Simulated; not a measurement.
An input meant for [(OH)2Al]2NH (Al₂NO₄H₅) (charge 0, singlet; atoms displaced at random, 0.08 Å in each coordinate).

```yaml
crystal:
  periodic: [false, false, false]
  atoms:
    - {symbol: Al, position_ang: [0.464501, 0.753871, 0.711598]}
    - {symbol: O, position_ang: [-0.416508, 1.939627, 1.678876]}
    - {symbol: O, position_ang: [2.066668, 0.617310, 1.441262]}
    - {symbol: N, position_ang: [0.303911, 0.709625, -1.053790]}
    - {symbol: Al, position_ang: [-0.619625, -0.818735, -1.012189]}
    - {symbol: O, position_ang: [-0.535509, -0.858025, 0.888107]}
    - {symbol: O, position_ang: [-1.338087, -2.045202, -1.645888]}
    - {symbol: H, position_ang: [-0.985643, 2.538226, 1.291243]}
    - {symbol: H, position_ang: [2.806017, 0.256913, 1.017240]}
    - {symbol: H, position_ang: [0.627495, 1.077968, -1.961374]}
    - {symbol: H, position_ang: [-0.820505, -1.394275, 1.507332]}
    - {symbol: H, position_ang: [-1.516589, -2.292598, -2.671959]}
basis:
  gaussian: {orbitals: cc-pVTZ-DK}
total_charge: 3
magnetization: {spin_polarized: true, initial_magnetization: 1}
hamiltonian: {xc: {name: LC-wPBE}, pseudopotentials: {relativity: scalar}}
scf: {omitted_lower_state_checks: [starts]}
```

```sh
$ dft run in.yaml --threads 2 --pin off --events-out ev --progress --plain --max-ram 32768MiB --backend cuda --devices 0, --max-vram 18GiB
```

Shortened log:

```
Functional definition: LC-wPBE
1686 factors; their error is unknown
528 factors; integrals over basis functions are off by at most 3.0e-5 eV
mean field evaluation 1: about -22885.0457 eV, gradient 1.2e2 eV
mean field evaluation 2: about -22555.4897 eV, gradient 2.5e2 eV
mean field evaluation 4: about -22906.5266 eV, gradient 8.0e1 eV
mean field evaluation 8: about -22939.7077 eV, gradient 5.0e0 eV
mean field evaluation 16: about -22940.8125 eV, gradient 3.7e-1 eV
mean field -22940.81571803 eV, -843.0594277941 hartree, gradient 1.4e-5 eV, S^2 1.757572; 0 other end points of the search recorded, 0 dependent functions left out
reference -22940.81571804 eV, -843.0594277944 hartree; 34, 33 occupied and 254, 255 virtual orbitals, 1686 factors
Total energy: -22940.81571804 eV, -843.0594277944 hartree
Relativity: scalar
Checks for a lower state left out: starts
```

**Question.** What is wrong with this run?

**Answer.** The charge is far from what the species holds (3 typed, 0 meant). Self-consistency was reached. The result belongs to that input, not to the species as meant. The charge 3 doublet is spin-contaminated (final ⟨S²⟩ up to 1.76, 0.75 for a pure state).

The run behind this (12 atoms in its input) took 12 s (wall time) on one NVIDIA H100 GPU, with 2 threads of AMD EPYC 7R13. The host and GPU were shared, so the time is rough. The program was a development build.
